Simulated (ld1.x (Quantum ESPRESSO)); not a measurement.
# Pseudopotential generation for Po (Z = 84): RRKJ, LDA (PZ), scalar-relativistic.

ld1.x (Quantum ESPRESSO) 7.5 input, shortened:

```
&input
   title='Po', zed=84., rel=1, dft='PZ', iswitch=3,
   config='[Xe] 4f14 5d10 6s1 6p5'
 /
 &inputp
   pseudotype=2, tm=.false., rho0=0.01, lloc=2,
   nlcc=.false.
 /
3
6S  1  0   1.00   0.00  1.90  1.90  0.0
6P  2  1   5.00   0.00  2.30  2.30  0.0
5D  3  2  10.00   0.00  1.90  1.90  0.0
 &test
   configts(1)='5d10 6s1 6p5'
 /
```

**Question.** Does the generator finish with these settings?

**Answer.** No. ld1.x (Quantum ESPRESSO) 7.5 stopped with "compute_phi: phi has nodes before r_c": the RRKJ expansion in Bessel functions gave a pseudo-wave with a node inside its radius. Before that it printed "This function has    1 nodes for 0 < r <    2.326".

Cost: the calculation behind this lasted 0.1 s of wall time on one thread (processor not recorded).
